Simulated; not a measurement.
Input (BHLYP/def2-TZVPD):

Input:
```yaml
crystal:
  periodic: [false, false, false]
  atoms:
    - {symbol: Hg, position_ang: [0.00000000, 0.00000000, 0.00000000]}
    - {symbol: Cl, position_ang: [-0.00000000, -0.00000000, -2.28483868]}
    - {symbol: Cl, position_ang: [0.00000000, 0.00000000, 2.28483868]}
basis:
  gaussian:
    orbitals: def2-TZVPD
hamiltonian:
  xc: {name: BHLYP}
total_charge: -1
magnetization: {spin_polarized: true, initial_magnetization: 1}
```

Output:

```
Functional definition: BHLYP
integrals: 0.07 GiB planned
1152 factors; their error is unknown
mean field: 0.83 GiB planned
mean field evaluation 1: about -29220.6454 eV, gradient 1.3e1 eV
mean field evaluation 2: about -29220.7909 eV, gradient 1.4e1 eV
mean field evaluation 4: about -29221.5219 eV, gradient 4.8e-1 eV
mean field evaluation 8: about -29221.7041 eV, gradient 1.2e-1 eV
mean field evaluation 16: about -29220.8563 eV, gradient 5.6e0 eV
mean field -29221.70410133 eV, -1073.8778185416 hartree, gradient 3.1e-5 eV, S^2 0.753880; 1 other end points of the search recorded, 0 dependent functions left out
reference -29221.70424625 eV, -1073.8778238673 hartree; 28, 27 occupied and 110, 111 virtual orbitals, 1152 factors
Total energy: -29221.70424625 eV, -1073.8778238673 hartree
```

This state (charge -1, doublet) is run at the relaxed geometry of the species with charge 0 and multiplicity 1.
